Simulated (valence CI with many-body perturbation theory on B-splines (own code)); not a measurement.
## Questions on Sg³⁵⁺

Method: configuration interaction combined with many-body perturbation theory (CI+MBPT): three valence electrons over a frozen Dirac-Fock core [Xe] 4f14, radial functions for each j: 7 s, 7 p, 8 d, 6 f, 4 g, 1 h, with the one-electron correlation potential Σ1 (screened to all orders), the two-electron term Σ2, the three-electron term Σ3, Breit, model QED; selected single and double excitations, second order for the rest, scaled by the run's own slope (own B-spline code, finite nucleus).

The last digits are not significant, and no measured levels were compared; by estimate large intervals hold to a few tenths of a per cent, small ones and those within an open d or f shell to about a per cent. The list stops below the first excitations out of the core.

Levels are named by their leading jj configuration (3d3/2^4 stands for four electrons in 3d with j = 3/2), which in mixed levels can hold well under half, so a name can repeat and another be missing.

Rates and lifetimes use the calculated energies. Strong lines usually hold to 10 to 20 %, long lifetimes can be off by a factor of two.

What is the ground level?

(5d3/2^3) J=3/2, composition 41 % 5d3 4F + 41 % 5d3 2D + 12 % 5d3 2P, g = 0.746.

How well does LS coupling describe the low levels?

Among the lowest 19 levels the leading LS term, summed over configurations, holds 57 % on average. For single configurations the figures are 57 % in LS and 99 % in jj coupling. Terms mix most in the J = 3/2 level at 222310 cm⁻¹, where the leading one holds 38 %.

What is the ionisation energy?

1182.9 eV; NIST lists 1181 ± 5 eV (theoretical).

Name the longest-lived excited levels whose lifetime is computed, and their main decay.

(5d3/2^2 5d5/2) J=9/2 at 235420 cm⁻¹ lives 9060 s, mostly by E2 to (5d3/2^2 5d5/2) J=5/2.

Timing: the calculation behind this took 57 s of wall time on one thread of Intel Xeon at 2.3 GHz. The host was shared with other jobs, which can slow a run.
